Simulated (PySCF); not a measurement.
Ga(H)2(Me)(OH2) (CH7GaO), SMILES O.[CH3][GaH2] (of its parts, which are bonded in the computed structure), neutral, multiplicity 1.

The structure is a stationary point at ωB97X-D3(BJ)/def2-SVP.

Level of theory: TDA-PBE/def2-SVPD run with PySCF.

Vertical excitations. Isolated molecule, no solvent. State labels are in the subgroup Cs.

| state | symmetry | energy (eV) | λ (nm) | f | main pairs |
|---|---|---|---|---|---|
| S1 | A' | 4.68 | 265 | 0.007 | HOMO→LUMO 100 % |
| S2 | A" | 4.88 | 254 | 0.005 | HOMO−1→LUMO 100 % |
| S3 | A' | 6.26 | 198 | 0.012 | HOMO→LUMO+1 98 % |
| S4 | A" | 6.43 | 193 | 0.018 | HOMO−1→LUMO+1 98 % |
| S5 | A" | 6.77 | 183 | 0.008 | HOMO→LUMO+3 99 % |
| S6 | A' | 6.82 | 182 | 0.090 | HOMO→LUMO+2 81 %, HOMO→LUMO+4 18 % |
| S7 | A' | 6.98 | 178 | 0.005 | HOMO−1→LUMO+3 93 % |
| S8 | A" | 6.98 | 178 | 0.003 | HOMO−1→LUMO+2 98 % |
| S9 | A' | 7.10 | 175 | 0.185 | HOMO→LUMO+4 72 %, HOMO→LUMO+2 14 % |
| S10 | A" | 7.32 | 169 | 0.157 | HOMO−1→LUMO+4 88 % |
| T1 | A' | 4.56 | 272 | 0 | HOMO→LUMO 100 % |
| T2 | A" | 4.72 | 263 | 0 | HOMO−1→LUMO 99 % |
| T3 | A' | 6.02 | 206 | 0 | HOMO→LUMO+1 99 % |
| T4 | A" | 6.18 | 201 | 0 | HOMO−1→LUMO+1 98 % |
Triplets are in the Tamm–Dancoff approximation.
